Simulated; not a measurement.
ZrCp(SMe)3 (C8H14S3Zr) was relaxed with PBE-D4 (def2-SVP) in these states: charge +1 doublet, neutral singlet. The geometries follow in no particular order.

In the def2 sets Zr takes a core potential; there is no spin–orbit coupling.

A:

Cartesian coordinates in Å:
```
Zr -0.116 0.622 0.164
C -0.225 -1.542 -1.138
C -0.581 -1.844 0.209
C 0.575 -1.637 1.026
C 1.639 -1.203 0.184
C 1.143 -1.136 -1.152
H -0.892 -1.596 -2.009
H -1.561 -2.192 0.557
H 0.622 -1.780 2.113
H 2.660 -0.956 0.501
H 1.717 -0.830 -2.035
S -2.089 1.035 1.551
C -3.472 -0.003 0.926
H -4.419 0.526 1.155
H -3.483 -0.984 1.443
H -3.411 -0.155 -0.170
S -0.778 1.824 -1.862
C 0.192 1.338 -3.343
H 1.275 1.497 -3.180
H -0.137 1.977 -4.186
H 0.006 0.280 -3.610
S 1.516 2.092 1.242
C 2.327 1.281 2.676
H 1.881 1.681 3.607
H 3.406 1.526 2.662
H 2.205 0.181 2.668
```

B:

Cartesian coordinates in Å:
```
Zr 0.0987 0.1989 -0.0091
C -1.3800 -0.8566 -1.7082
C -2.2094 -0.5001 -0.5978
C -1.8093 -1.2916 0.5213
C -0.7286 -2.1298 0.1081
C -0.4685 -1.8636 -1.2738
H -1.4472 -0.4346 -2.7197
H -3.0282 0.2313 -0.6118
H -2.2651 -1.2643 1.5203
H -0.2127 -2.8755 0.7268
H 0.2959 -2.3546 -1.8905
S -0.9875 2.0614 1.2553
C 0.2395 3.4143 1.1473
H 0.5342 3.6918 2.1782
H -0.2727 4.2780 0.6768
H 1.1341 3.1500 0.5504
S 1.6227 0.9581 -1.6831
C 1.8015 0.2957 -3.3736
H 2.5850 -0.4870 -3.3645
H 2.1237 1.1275 -4.0289
H 0.8426 -0.1200 -3.7363
S 1.4479 -0.1375 2.0647
C 0.6307 -1.1200 3.3627
H 1.0323 -0.7922 4.3396
H 0.8877 -2.1876 3.2061
H -0.4673 -0.9921 3.3397
```

Q: Judge from the bond lengths which geometry belongs to which state (an estimate).

A: A is the neutral singlet (Zr1–S17 2.448 Å, Zr1–C5 2.532 Å, Zr1–S12 2.446 Å); B is the charge +1 doublet (Zr1–S17 2.388 Å, Zr1–C5 2.474 Å, Zr1–S12 2.499 Å).

Cost: of two timed runs behind this (PBE-D4/def2-SVP relaxation; inputs of 26 atoms), the shorter needed 37 s of wall time and the longer 80 s, on one NVIDIA H100 GPU, with 2 threads of AMD EPYC 7R13. Launch command: `dft run in.yaml --threads 2 --pin off --events-out ev --progress --plain --max-ram 22528MiB --backend cuda --devices 0, --max-vram 18GiB`. The hosts and some GPUs were shared, and the program was a development build.
